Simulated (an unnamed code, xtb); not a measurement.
One start relaxed at several levels (xtb for GFN2-xTB, else the unnamed code in def2-TZVP; the unnamed code runs unrestricted): Ga3O2, start arrangement: trigonal bipyramid, atoms in the order Ga-O-Ga-Ga-O.

```xyz
5

Ga    -0.0641     0.8935    -0.8201
O     -0.9667    -0.2656     0.6856
Ga     1.0308    -0.6280     0.1346
Ga     0.5331     1.1300     1.1894
O     -0.5331    -1.1300    -1.1894
```
Charge 0, spin multiplicity 2.

Bonds are judged by distance (1.2 times the sum of covalent radii, 1.32 for bridging hydrogen, 1.5 where pieces are held stiffly; atoms across a flat four-ring of two O, N, S or halogen bridges, and doubly bridged s-block atoms, are not joined).

The multiplicity alone is fixed; the levels may sit in different spatial states.

```
level       first stationary point  lowering from it (kcal/mol)                                                                                                final structure  point group  Ga–O bonds (Å)  lowest mode (cm⁻¹)  rough cost (core-s, shared machine)…
----------  ----------------------  ---------------------------  -------------------------------------------------------------------------------------------------------------  -----------  --------------  ------------------  -----------------------------------…
GFN2-xTB                   minimum                          0.0  planar, 5 bonds (1 Ga with 1 neighbour, 2 Ga with 2 neighbours, 1 O with 2 neighbours, 1 O with 3 neighbours)          C2v  1.814 to 2.127                  53                                    -…
PBE-D3(BJ)                 minimum                          0.0  planar, 5 bonds (1 Ga with 1 neighbour, 2 Ga with 2 neighbours, 1 O with 2 neighbours, 1 O with 3 neighbours)          C2v  1.854 to 2.045                  50                                  700…
```

The multiplicity was held at 2; other spin states were not compared, and one may lie lower.
GFN2-xTB: Another start of this set ends 12.8 kcal/mol lower at this level (a bent chain Ga–O–Ga–O–Ga; C2v).
GFN2-xTB: This xTB method has no spin polarisation; the multiplicity only sets the occupations.
PBE-D3(BJ): At the end point <S²> = 0.75.
